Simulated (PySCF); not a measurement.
Isomers of C5H13OPSi, mass 148.047 u with the commonest isotopes. The calculation used PBE0/pcSseg-1 in PySCF (dipole) on a GFN2-xTB geometry, gas phase. One conformer each, none proved a minimum here; rigid rotors.

Question: Order these by out-of-plane moment Σ m c² = (Ia + Ib − Ic)/2, smallest first.
A. `[CH3:1][P:2]1(=[O:3])[CH2:4][CH2:5][SiH2:6][CH2:7][CH2:8]1` with C1–P2–C4–C5 180°, P2–C4–C5–Si6 -62°, C4–C5–Si6–C7 53°, C5–Si6–C7–C8 -53°
B. `[CH3:1][P@@:2]1(=[O:3])[CH2:4][CH2:5][CH2:6][C@@H:7]1[SiH3:8]` with C1–P2–C4–C5 103°, P2–C4–C5–C6 33°, C4–C5–C6–C7 -52°, C5–C6–C7–Si8 165°
C. `[CH3:1][SiH2:2][P:3]1[CH2:4][CH2:5][O:6][CH2:7][CH2:8]1` with C1–Si2–P3–C4 170°, Si2–P3–C4–C5 -157°, P3–C4–C5–O6 65°, C4–C5–O6–C7 -66°, C5–O6–C7–C8 66°
D. `[CH3:1][Si@H:2]1[CH2:3][CH2:4][P@H:5](=[O:6])[CH2:7][CH2:8]1` with C1–Si2–C3–C4 173°, Si2–C3–C4–P5 -58°, C3–C4–P5–O6 -173°, C4–P5–C7–C8 -59°

Answer: D (27.37 u·Å²), C (38.74 u·Å²), A (71.57 u·Å²), B (72.16 u·Å²).

Question: Order these by dipole moment, smallest first.
A. `[CH3:1][SiH2:2][P:3]1[CH2:4][CH2:5][O:6][CH2:7][CH2:8]1` with C1–Si2–P3–C4 170°, Si2–P3–C4–C5 -157°, P3–C4–C5–O6 65°, C4–C5–O6–C7 -66°, C5–O6–C7–C8 66°
B. `[CH3:1][P:2]1(=[O:3])[CH2:4][CH2:5][SiH2:6][CH2:7][CH2:8]1` with C1–P2–C4–C5 180°, P2–C4–C5–Si6 -62°, C4–C5–Si6–C7 53°, C5–Si6–C7–C8 -53°
C. `[CH3:1][P@@:2]1(=[O:3])[CH2:4][CH2:5][CH2:6][C@@H:7]1[SiH3:8]` with C1–P2–C4–C5 103°, P2–C4–C5–C6 33°, C4–C5–C6–C7 -52°, C5–C6–C7–Si8 165°
D. `[CH3:1][Si@H:2]1[CH2:3][CH2:4][P@H:5](=[O:6])[CH2:7][CH2:8]1` with C1–Si2–C3–C4 173°, Si2–C3–C4–P5 -58°, C3–C4–P5–O6 -173°, C4–P5–C7–C8 -59°

Answer: A (0.90 D), B (3.50 D), C (4.15 D), D (4.68 D).

Question: Order these by radius of gyration √(Σ m r²/M), largest first.
A. `[CH3:1][P@@:2]1(=[O:3])[CH2:4][CH2:5][CH2:6][C@@H:7]1[SiH3:8]` with C1–P2–C4–C5 103°, P2–C4–C5–C6 33°, C4–C5–C6–C7 -52°, C5–C6–C7–Si8 165°
B. `[CH3:1][SiH2:2][P:3]1[CH2:4][CH2:5][O:6][CH2:7][CH2:8]1` with C1–Si2–P3–C4 170°, Si2–P3–C4–C5 -157°, P3–C4–C5–O6 65°, C4–C5–O6–C7 -66°, C5–O6–C7–C8 66°
C. `[CH3:1][Si@H:2]1[CH2:3][CH2:4][P@H:5](=[O:6])[CH2:7][CH2:8]1` with C1–Si2–C3–C4 173°, Si2–C3–C4–P5 -58°, C3–C4–P5–O6 -173°, C4–P5–C7–C8 -59°

Answer: B (2.241 Å), C (2.175 Å), A (2.005 Å).

| SMILES | point group | Ia (u·Å²) | Ib (u·Å²) | Ic (u·Å²) | κ | μa (D) | μb (D) | μc (D) |
| --- | --- | --- | --- | --- | --- | --- | --- | --- |
| C[SiH2]P1CCOCC1 | C1 | 166.61 | 615.71 | 704.84 | -0.91 | 0.84 | 0.31 | 0.11 |
| C[P@@]1(=O)CCC[C@@H]1[SiH3] | C1 | 284.60 | 382.83 | 523.11 | -0.13 | 1.36 | 2.46 | 3.06 |
| CP1(=O)CC[SiH2]CC1 | Cs | 213.57 | 444.97 | 515.40 | -0.78 | 0.25 | 0.00 | 3.49 |
| C[Si@H]1CC[P@H](=O)CC1 | Cs | 171.27 | 556.23 | 672.75 | -0.86 | 4.64 | 0.00 | 0.62 |

Run times: 4 timed runs behind this (PBE0/pcSseg-1 NMR shielding; inputs of 21 atoms) needed 39 s to 1.9 min of wall time each, on one thread of Arm Neoverse V1 (where recorded). Some hosts were shared with other jobs, which can slow a run.
